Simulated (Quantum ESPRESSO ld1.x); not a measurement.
Input file for ld1.x (Quantum ESPRESSO 7.5):

```
 &input
    atom='No',
    iswitch=1,
    rel=2,
    dft='PW91',
    config='[Hg] 5f14 6p5.5 7p0.5',
    rel_dist='average',
    verbosity='high',
    lsmall=.true.,
    prefix='ld1',
    max_out_wfc=37,
    file_charge='ld1.rho',
 /
```

Command: `OMP_NUM_THREADS=1 ld1.x < ld1.in > ld1.out`

Output (excerpt):

```
     Program LD1 v.7.5 starts

     --------------------------- All-electron run ----------------------------

     dirac relativistic calculation

     atomic number is102.00
     dft =PW91   lsd =0 sic =0 latt =0  beta=0.20 tr2=1.0E-14
     Exchange-correlation= PW91
                           (   1   4   2   2   0   0   0)
     mesh =2155 r(mesh) = 100.18587 a.u. xmin = -8.00 dx = 0.00800
     1 Ry =  13.60569312 eV, c = 137.03599908

     n l j   nl                  e(Ry)          e(Ha)          e(eV)
     Spin orbit split results
     1 0 0.5 1S 1( 2.00)  -11026.820345963   -5513.410172981-150027.5337496
     2 0 0.5 2S 1( 2.00)   -2145.914109090   -1072.957054545 -29196.6488366
     2 1 0.5 2P 1( 2.00)   -2074.271380367   -1037.135690184 -28221.8998551
     2 1 1.5 2P 1( 4.00)   -1596.432645957    -798.216322978 -21720.5726724
     3 0 0.5 3S 1( 2.00)    -559.415656098    -279.707828049  -7611.2377451
     3 1 0.5 3P 1( 2.00)    -527.182680818    -263.591340409  -7172.6857750
     3 1 1.5 3P 1( 4.00)    -414.110721293    -207.055360647  -5634.2633929
     4 0 0.5 4S 1( 2.00)    -151.420588122     -75.710294061  -2060.1820545
     4 1 0.5 4P 1( 2.00)    -136.535924943     -68.267962472  -1857.6658950
     4 1 1.5 4P 1( 4.00)    -105.566498650     -52.783249325  -1436.3053847
     3 2 1.5 3D 1( 4.00)    -365.894755723    -182.947377861  -4978.2517617
     3 2 2.5 3D 1( 6.00)    -344.578554235    -172.289277118  -4688.2300657
     5 0 0.5 5S 1( 2.00)     -35.971877933     -17.985938966   -489.4223322
     5 1 0.5 5P 1( 2.00)     -29.786955053     -14.893477526   -405.2721695
     5 1 1.5 5P 1( 4.00)     -21.631959011     -10.815979505   -294.3177960
     4 2 1.5 4D 1( 4.00)     -82.818703019     -41.409351510  -1126.8058581
     4 2 2.5 4D 1( 6.00)     -77.402891648     -38.701445824  -1053.1199906
     6 0 0.5 6S 1( 2.00)      -6.030869732      -3.015434866    -82.0541628
     5 2 1.5 5D 1( 4.00)     -12.777285894      -6.388642947   -173.8438308
     5 2 2.5 5D 1( 6.00)     -11.585445715      -5.792722857   -157.6280191
     4 3 2.5 4F 1( 6.00)     -47.423208156     -23.711604078   -645.2256171
     4 3 3.5 4F 1( 8.00)     -45.901093000     -22.950546500   -624.5161854
     5 3 2.5 5F 1( 6.00)      -1.855766087      -0.927883043    -25.2489839
     5 3 3.5 5F 1( 8.00)      -1.682032861      -0.841016431    -22.8852229
     6 1 0.5 6P 1( 1.83)      -4.185252421      -2.092626211    -56.9432601
     6 1 1.5 6P 1( 3.67)      -2.939714580      -1.469857290    -39.9968544
     7 1 0.5 7P 1( 0.17)      -0.947212083      -0.473606042    -12.8874769
     7 1 1.5 7P 1( 0.33)      -0.804005927      -0.402002963    -10.9390579
     Averaged results
     1 0     1S 1( 2.00)  -11026.820345963   -5513.410172981-150027.5337496
     2 0     2S 1( 2.00)   -2145.914109090   -1072.957054545 -29196.6488366
     2 1     2P 1( 6.00)   -1755.712224093    -877.856112047 -23887.6817333
     3 0     3S 1( 2.00)    -559.415656098    -279.707828049  -7611.2377451
     3 1     3P 1( 6.00)    -451.801374468    -225.900687234  -6147.0708536
     4 0     4S 1( 2.00)    -151.420588122     -75.710294061  -2060.1820545
     4 1     4P 1( 6.00)    -115.889640748     -57.944820374  -1576.7588881
     3 2     3D 1(10.00)    -353.105034830    -176.552517415  -4804.2387441
     5 0     5S 1( 2.00)     -35.971877933     -17.985938966   -489.4223322
     5 1     5P 1( 6.00)     -24.350291025     -12.175145512   -331.3025871
     4 2     4D 1(10.00)     -79.569216197     -39.784608098  -1082.5943376
     6 0     6S 1( 2.00)      -6.030869732      -3.015434866    -82.0541628
     5 2     5D 1(10.00)     -12.062181786      -6.031090893   -164.1143438
     4 3     4F 1(14.00)     -46.553428067     -23.276714034   -633.3916561
     5 3     5F 1(14.00)      -1.756489958      -0.878244979    -23.8982633
     6 1     6P 1( 5.50)      -3.354893861      -1.677446930    -45.6456563
     7 1     7P 1( 0.50)      -0.851741312      -0.425870656    -11.5885309

     final scf error:  9.5E-15 reached in  50 iterations

     Etot =  -73626.870754 Ry,  -36813.435377 Ha,-1001744.609090 eV

     Ekin =   97076.404027 Ry,   48538.202013 Ha, 1320791.762670 eV
     Encl = -196437.973984 Ry,  -98218.986992 Ha,-2672674.791731 eV
     Eh   =   26907.591243 Ry,   13453.795622 Ha,  366096.429135 eV
     Exc  =   -1172.892040 Ry,    -586.446020 Ha,  -15958.009163 eV
```

Run on one thread of a shared host, so times are rough (Intel(R) Xeon(R) Processor @ 2.60GHz): 1.1 s of CPU time, 1.3 s wall, 50 iterations on 2155 mesh points.
